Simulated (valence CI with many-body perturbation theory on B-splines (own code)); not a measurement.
**Cn³⁰⁺: calculated level list**

Level of theory: relativistic CI+MBPT: four valence electrons over a frozen Dirac-Fock core [Xe] 4f14 5d10, a basis of 7 s, 7 p, 7 d, 7 f, 4 g, 2 h functions for each j, with the one-electron correlation potential Σ1 (screened to all orders), the two-electron term Σ2, the three-electron term Σ3, Breit, model QED; selected single and double excitations, second order for the rest, scaled by the run's own slope (own B-spline code, finite nucleus).

No measured spectrum was set against this ion. As an estimate, large intervals hold to a few tenths of a per cent, small ones and those within an open d or f shell to about a per cent. The start configuration was taken from a lighter ion of the sequence.

Levels 181 to 193 of 193, with energies above the lowest level, (5f5/2^4) J=4. "Leading %" is the weight of the configuration and term that name the level; weights of strongly mixed levels are sums over their largest components and can fall short. In the jj column 3d3/2^4 stands for four electrons in 3d with j = 3/2.

| No. | Configuration | Term | J | E (eV) | Leading % | Second component | Leading jj | g |
| --- | --- | --- | --- | --- | --- | --- | --- | --- |
| 181 | 5f³6s | ³D° | 3 | 38.097 | 51 | 23 % 5f³6s ³F° | 5f5/2 5f7/2^2 6s (55 %) | 1.212 |
| 182 | 5f³6s | ³P° | 2 | 38.158 | 28 | 25 % 5f³6s ³D° | 5f7/2^3 6s (84 %) | 1.196 |
| 183 | 5f³6s | ³F° | 2 | 38.624 | 37 | 31 % 5f³6s ¹D° | 5f5/2 5f7/2^2 6s (61 %) | 0.942 |
| 184 | 5f³6s | ³D° | 1 | 38.725 | 41 | 32 % 5f³6s ¹P° | 5f7/2^3 6s (97 %) | 0.940 |
| 185 | 5f²6s² | ³F | 4 | 38.864 | 30 | 20 % 5f²6s² ¹G | 5f7/2^2 6s^2 (52 %) | 1.108 |
| 186 | 5f⁴ | ³H | 5 | 39.023 | 59 | 31 % 5f⁴ ¹H | 5f5/2 5f7/2^3 (84 %) | 1.029 |
| 187 | 5f³6s | ³G° | 5 | 39.213 | 37 | 32 % 5f³6s ¹H° | 5f7/2^3 6s (95 %) | 1.067 |
| 188 | 5f⁴ | ³P | 1 | 39.297 | 76 | 15 % 5f²6s² ³P | 5f5/2 5f7/2^3 (81 %) | 1.434 |
| 189 | 5f⁴ | ³H | 6 | 39.333 | 27 | 26 % 5f²6s² ¹I | 5f5/2 5f7/2^3 (42 %) | 1.064 |
| 190 | 5f⁴ | ¹D | 2 | 39.771 | 44 | 29 % 5f⁴ ³P | 5f7/2^4 (47 %) | 1.138 |
| 191 | 5f⁴ | ¹S | 0 | 40.750 | 63 | 31 % 5f⁴ ³P | 5f5/2^2 5f7/2^2 (50 %) |  |
| 192 | 5f⁴ | ³F | 4 | 41.552 | 31 | 25 % 5f⁴ ¹G | 5f7/2^4 (58 %) | 1.116 |
| 193 | 5f²6s² | ³H | 6 | 42.020 | 32 | 29 % 5f⁴ ³H | 5f7/2^2 6s^2 (47 %) | 1.110 |

Where two levels of one J and parity lie close, their mixing, g and order are uncertain.

The calculation behind this took 4.1 min of wall time on one thread of Intel Xeon at 2.3 GHz. The host was shared with other jobs.
